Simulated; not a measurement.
Question: Md+, configuration [Rn] 5f13 7s1. All-electron calculation, scalar-relativistic Kohn-Sham, LB94 model potential, spin-polarised, spherical densities, finite nucleus; open shells are filled with parallel spins first (spin-orbit coupling, left out, can overturn this in heavy ions); Fermi nuclear charge, rms radius 5.89 fm (estimated from 0.836 A^(1/3) + 0.57 fm). Program: a radial shooting solver on a logarithmic mesh with Libxc functionals. Some entries of the table are withheld. Estimate them.

orbital  occ.  eigenvalue (eV)  <r^2> (bohr^2)  r(max) (bohr)
1s up       1        -146658.6       0.0001981       0.006767
1s down     1        -146658.6       0.0001981       0.006768
2s up       1        -28489.74        0.002921        0.04149
2s down     1        -28489.73        0.002921        0.04149
2p up       3        -22797.31        0.002765        0.03656
2p down     3        -22797.31        0.002765        0.03656
3s up       1        -7415.666         0.01877         0.1184
3s down     1        -7415.617         0.01877         0.1184
3p up       3        -5869.283         0.02098         0.1236
3p down     3        -5869.220         0.02098         0.1236
3d up       5        -4715.212         0.01763         0.1015
3d down     5        -4715.170         0.01763         0.1015
4s up       1        -1997.123         0.08519         0.2627
4s down     1        -1996.998         0.08519         0.2627
4p up       3        -1495.766          0.1022         0.2856
4p down     3        -1495.685          0.1022         0.2856
4d up       5        -1056.600          0.1103         0.2882
4d down     5        -1056.528          0.1103         0.2882
4f up       7        -614.9760          0.1035         0.2457
4f down     7        -614.8751          0.1035         0.2457
5s up       1        -469.0704          0.3434         0.5311
5s down     1        -468.9963          0.3433         0.5311
5p up       3        -306.3116          0.4474         0.5972
5p down     3        -306.1431          0.4470         0.5971
5d up       5        -155.4690          0.6039         0.6660
5d down     5        -155.1994          0.6032         0.6658
6s up       1         -76.2467           1.667          1.112
6s down     1         -75.8191           1.675          1.112
6p up       3         -38.9869           2.762          1.368
6p down     3         -38.8492           2.819          1.372
5f up       7         -19.3499           1.407         0.8042
5f down     6         -19.0341           1.441         0.8036
7s down     0         -15.3590             (1)          2.834
7s up       1         -14.4311             (2)          2.818

Answer: 
(1) 7s down <r^2> (bohr^2): 11.38
(2) 7s up <r^2> (bohr^2): 11.65

Timing: the run behind this took 2.9 s of wall time on one thread (processor not recorded).
